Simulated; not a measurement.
Start from `FC(F)I` and change one atom or group to get `CC(F)I`.

PBE0-D4/def2-TZVP geometries, multiplicity 1.

Elements past krypton have def2 core potentials.

| property | `FC(F)I` |
| --- | --- |
| HOMO energy (ωB97M-V/def2-TZVPP) / eV | -10.16 |
| LUMO energy (PBE0/def2-TZVPP) / eV | -1.41 |
| HOMO–LUMO gap (B3LYP/def2-TZVPP) / eV | 6.04 |
| HOMO energy (PBE0/def2-TZVPP) / eV | -7.97 |
| HOMO energy (B3LYP/def2-TZVPP) / eV | -7.73 |
| LUMO energy (PBE/def2-TZVPP) / eV | -2.29 |

What does the change do to each property? (Estimate.)

The program gave:
```json
{"property": "HOMO energy (ωB97M-V/def2-TZVPP) / eV", "`CC(F)I`": "-9.65", "shift": "0.51"}
{"property": "LUMO energy (PBE0/def2-TZVPP) / eV", "`CC(F)I`": "-1.02", "shift": "0.39"}
{"property": "HOMO–LUMO gap (B3LYP/def2-TZVPP) / eV", "`CC(F)I`": "5.95", "shift": "-0.09"}
{"property": "HOMO energy (PBE0/def2-TZVPP) / eV", "`CC(F)I`": "-7.47", "shift": "0.50"}
{"property": "HOMO energy (B3LYP/def2-TZVPP) / eV", "`CC(F)I`": "-7.23", "shift": "0.50"}
{"property": "LUMO energy (PBE/def2-TZVPP) / eV", "`CC(F)I`": "-1.92", "shift": "0.37"}
```

With PBE0 the HOMO rises by 0.50 eV and the LUMO rises by 0.39 eV, so the gap narrows by about 0.11 eV. PBE moves the HOMO by 0.47 eV and ωB97M-V by 0.51 eV. The zero-point energy changes by 93.3 kJ/mol with +9 modes.

B3LYP here is the variant with VWN-RPA as its local correlation; programs differ in this.

Spin–orbit coupling is left out; it splits and shifts lone-pair levels of the heavy atoms by tenths of an eV.

Positive LUMOs are unbound, so they and the gaps depend on the basis.

Wall-clock times of runs on species here (5 to 8 atoms): PBE0-D4/def2-TZVPP single point (2 runs), 1.7 to 3.4 s each; B97M-V/def2-TZVPP single point (2 runs), 4.2 to 12 s each; wB97M-V/def2-TZVPP single point (2 runs), 5.5 to 15 s each; PBE0-D4/def2-TZVP relaxation (2 runs), 15 to 29 s each; PBE0-D4/def2-TZVP vibrational analysis (2 runs), 48 s to 2.4 min each. They ran on 2 threads (processor not recorded). The program was a development build.
